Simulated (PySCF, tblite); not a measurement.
Isomers of C3H10O2S2Si2, one GFN2-xTB conformer each. Single-point energies are computed at PBE0/pcSseg-1 (PySCF, gas phase, no added dispersion term), electronic only.

```
                 SMILES  GFN2-xTB relative energy (kcal/mol)
  O[Si]1(OC[SiH3])SCCS1                                 25.2
  O[Si]1(CO[SiH3])SCCS1                                 21.7
O[Si@@]1(O[SiH3])CSCCS1                                  0.0
```

Conformers: `[OH:1][Si:2]1([O:3][CH2:4][SiH3:5])[S:6][CH2:7][CH2:8][S:9]1` with H–O1–Si2–O3 -178°, O1–Si2–O3–C4 28°, Si2–O3–C4–Si5 79°, O1–Si2–S6–C7 -109°, Si2–S6–C7–C8 -40°, S6–C7–C8–S9 61°, C7–C8–S9–Si2 -45°; `[OH:1][Si:2]1([CH2:3][O:4][SiH3:5])[S:6][CH2:7][CH2:8][S:9]1` with H–O1–Si2–C3 9°, O1–Si2–C3–O4 -13°, Si2–C3–O4–Si5 -161°, O1–Si2–S6–C7 93°, Si2–S6–C7–C8 49°, S6–C7–C8–S9 -61°, C7–C8–S9–Si2 36°; `[OH:1][Si@@:2]1([O:3][SiH3:4])[CH2:5][S:6][CH2:7][CH2:8][S:9]1` with H–O1–Si2–O3 70°, O1–Si2–O3–Si4 -171°, O1–Si2–C5–S6 177°, Si2–C5–S6–C7 -60°, C5–S6–C7–C8 74°, S6–C7–C8–S9 -82°.

Problem. What does PBE0/pcSseg-1 give for the same structures?

Solution. 
```json
{"SMILES": "O[Si@@]1(O[SiH3])CSCCS1", "PBE0/pcSseg-1 E (Eh)": "-1645.40826", "PBE0/pcSseg-1 (kcal/mol)": "0.0", "GFN2-xTB (kcal/mol)": "0.0", "point group": "C1"}
{"SMILES": "O[Si]1(OC[SiH3])SCCS1", "PBE0/pcSseg-1 E (Eh)": "-1645.37715", "PBE0/pcSseg-1 (kcal/mol)": "19.5", "GFN2-xTB (kcal/mol)": "25.2", "point group": "C1"}
{"SMILES": "O[Si]1(CO[SiH3])SCCS1", "PBE0/pcSseg-1 E (Eh)": "-1645.36852", "PBE0/pcSseg-1 (kcal/mol)": "24.9", "GFN2-xTB (kcal/mol)": "21.7", "point group": "C1"}
```

Both levels put the same isomer lowest; measured from each level's own lowest isomer, the values differ by up to 5.7 kcal/mol (O[Si]1(OC[SiH3])SCCS1: 25.2 against 19.5). 

Problem. Which frontier levels, dipoles and rotational constants go with these structures?

Solution. 
```json
{"SMILES": "O[Si@@]1(O[SiH3])CSCCS1", "HOMO (eV, PBE0/pcSseg-1)": "-6.39", "LUMO (eV)": "0.21", "dipole (D)": "1.00", "A, B, C (MHz)": "951.0, 770.4, 671.5"}
{"SMILES": "O[Si]1(OC[SiH3])SCCS1", "HOMO (eV, PBE0/pcSseg-1)": "-6.89", "LUMO (eV)": "-0.05", "dipole (D)": "1.29", "A, B, C (MHz)": "1479, 579.8, 500.5"}
{"SMILES": "O[Si]1(CO[SiH3])SCCS1", "HOMO (eV, PBE0/pcSseg-1)": "-6.82", "LUMO (eV)": "-0.26", "dipole (D)": "1.69", "A, B, C (MHz)": "1794, 452.9, 411.5"}
```

Problem. What happens when harmonic zero-point energies from GFN2-xTB frequencies are added?

Solution. 
```csv
SMILES,ZPE (kcal/mol),electronic (kcal/mol),with ZPE (kcal/mol)
O[Si@@]1(O[SiH3])CSCCS1,80.2,0.0,0.0
O[Si]1(OC[SiH3])SCCS1,80.5,19.5,19.8
O[Si]1(CO[SiH3])SCCS1,80.5,24.9,25.2
```

The zero-point energies span 0.3 kcal/mol. The order is unchanged.

Wall-clock times with 19 atoms in the input: PBE0/pcSseg-1 NMR shielding in PySCF (3 runs), 38 to 58 s each. They ran on one thread of AMD EPYC 9R45 or Intel Xeon Platinum 8375C. The hosts were shared with other jobs.
